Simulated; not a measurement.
Two structures of CH6ClNSi, singlet, reached by relaxing down either side of one saddle point (PBE0-D4/def2-TZVP). Energies are electronic, without zero-point energy. Basis: def2-TZVPP and def2-QZVPP; cores frozen in the correlated methods. Extrapolation: Hartree–Fock as exp(−7.88 √X), correlation as X^−2.97. First:

```
atom    x (Å)    y (Å)    z (Å)
 Si1  -0.4514  -0.2657  -0.3682
  C2   1.3224   0.2706  -0.4057
  N3  -1.2304   0.3953   0.9975
  H4  -0.7948   0.3346   1.9045
  H5  -1.2281   0.1419  -1.5608
 Cl6  -0.4547  -2.3468  -0.4109
  H7   1.3903   1.3591  -0.4680
  H8   1.8365  -0.1646  -1.2646
  H9   1.8432  -0.0588   0.4971
 H10  -2.2330   0.3343   1.0789
```

Second:

```xyz
10
angstrom
Si -1.5567 -0.5050 -0.4535
C 1.6931 0.5779 0.0881
N -2.2584 0.0696 0.8367
H 0.9070 0.8413 0.7968
H -1.3341 0.3587 -1.6184
Cl -0.8725 -2.3734 -0.8902
H 1.5240 1.0937 -0.8573
H 1.7029 -0.5001 -0.0772
H 2.6570 0.8829 0.4950
H -2.4622 -0.4458 1.6799
```

Question: Which bonds change from the first to the second?

Answer: CH₆ClNSi ([CH3][SiH]([NH2])[Cl]) → SiNH₂Cl ([NH][SiH][Cl]) + CH₄; bonds formed: C2–H4; bonds broken: Si1–C2, N3–H4.

Question: Give the saddle point's structure and its height above each. (To be estimated.)

Answer: The calculation gives: 83.92 kcal/mol above the first and 31.04 kcal/mol above the second (CCSD(T) at an estimated basis limit (MP2 extrapolated from triple and quadruple zeta, plus CCSD(T) − MP2 in triple zeta)).
```xyz
10
angstrom
Si -0.8030 -0.3606 -0.3822
C 1.1363 0.4101 -0.0516
N -1.2931 0.1673 1.0590
H 0.1552 0.4777 0.7670
H -1.0141 0.2622 -1.7114
Cl -0.5799 -2.3601 -0.8467
H 1.2305 1.3220 -0.6370
H 1.5045 -0.4514 -0.6187
H 1.7982 0.4530 0.8210
H -2.1346 0.0798 1.6005
```

The T1 diagnostic stays at or below 0.016.

Labels in which every atom is bracketed show which atoms are joined, not bond orders.

For scale, one of the runs: CCSD(T)/def2-TZVPP, 230 basis functions, launched by `dft run in.yaml --threads 4 --pin off --events-out ev --progress --plain --max-ram 9574MiB`. The run took 89 s on 4 CPU threads of an Arm Neoverse V1 (shared host), with 3.7 GiB of host memory at its peak.
